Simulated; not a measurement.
Question: The mean radii <r> (bohr) of the occupied orbitals of an atom or ion are listed with their occupations. Method: non-relativistic Kohn-Sham, PBEsol, spin-polarised, spherical densities, point nucleus; computed with a radial shooting solver on a logarithmic mesh with Libxc functionals.

| orbital | occ. | <r> |
|---|---|---|
| 1s down | 1 | 0.01700 |
| 1s up | 1 | 0.01700 |
| 2s up | 1 | 0.07122 |
| 2s down | 1 | 0.07122 |
| 2p up | 3 | 0.06008 |
| 2p down | 3 | 0.06007 |
| 3s up | 1 | 0.1774 |
| 3s down | 1 | 0.1773 |
| 3p up | 3 | 0.1683 |
| 3p down | 3 | 0.1682 |
| 3d up | 5 | 0.1460 |
| 3d down | 5 | 0.1459 |
| 4s up | 1 | 0.3706 |
| 4s down | 1 | 0.3710 |
| 4p up | 3 | 0.3689 |
| 4p down | 3 | 0.3693 |
| 4d up | 5 | 0.3620 |
| 4d down | 5 | 0.3626 |
| 4f up | 7 | 0.3406 |
| 4f down | 3 | 0.3414 |

Name the element and its charge. Open shells, if any, are filled with parallel spins first.

Answer: Z = 89, actinium, charge +33: Ac33+ in [Kr] 4d10 4f10. The 1s radius gives Z: for a bare nucleus <r> = 1.5/Z, 0.01685 bohr for Z = 89, and screening makes it slightly larger (0.01700 here). The occupations add up to 56, and the charge is Z minus that.

Time and hardware: the run behind this took 0.13 s of wall time on one thread (processor not recorded).
